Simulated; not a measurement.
All-electron atom: the bohrium ion Bh2+ in [Rn] 5f14 6d4 7s1 (the NIST ground configuration). Calculated with a radial shooting solver on a logarithmic mesh with Libxc functionals: scalar-relativistic Kohn-Sham, PBEsol, spin-polarised, spherical densities, point nucleus; open shells are filled with parallel spins first (spin-orbit coupling, left out, can overturn this in heavy ions).

Unscreened Slater integrals over Kohn-Sham orbitals (eV). They are taken over the spin-up orbitals.

\begin{tabular}{lr}
integral & value \\ \hline
F0(6d,6d) & 12.536 \\
F2(6d,6d) & 6.6963 \\
F4(6d,6d) & 4.4722 \\
F0(6d,7s) & 10.696 \\
G2(6d,7s) & 4.0621 \\
F0(6d,5f) & 15.676 \\
F2(6d,5f) & 4.5915 \\
F4(6d,5f) & 2.2823 \\
G1(6d,5f) & 1.8003 \\
G3(6d,5f) & 1.5198 \\
G5(6d,5f) & 1.1964 \\
F0(6d,6p) & 14.528 \\
F2(6d,6p) & 6.9911 \\
G1(6d,6p) & 7.7104 \\
G3(6d,6p) & 4.8427 \\
F0(7s,7s) & 9.6970 \\
F0(7s,5f) & 12.271 \\
G3(7s,5f) & 0.61423 \\
F0(7s,6p) & 11.649 \\
G1(7s,6p) & 1.4543 \\
F0(5f,5f) & 29.584 \\
F2(5f,5f) & 14.924 \\
F4(5f,5f) & 9.8714 \\
F6(5f,5f) & 7.3025 \\
F0(5f,6p) & 21.470 \\
F2(5f,6p) & 8.8198 \\
G2(5f,6p) & 4.7286 \\
G4(5f,6p) & 3.6562 \\
F0(6p,6p) & 18.404 \\
F2(6p,6p) & 10.085 \\
\end{tabular}

Derived for the open shells (J is the average intra-shell exchange parameter used in DFT+U). 6d: Racah B = F2/49 - 5 F4/441 = 0.08595 eV, C = 35 F4/441 = 0.3549 eV, C/B = 4.13, F4/F2 = 0.668, J = (F2 + F4)/14 = 0.7978 eV.

Time and hardware: the calculation behind this took 0.42 s (wall time) on one thread (processor not recorded).
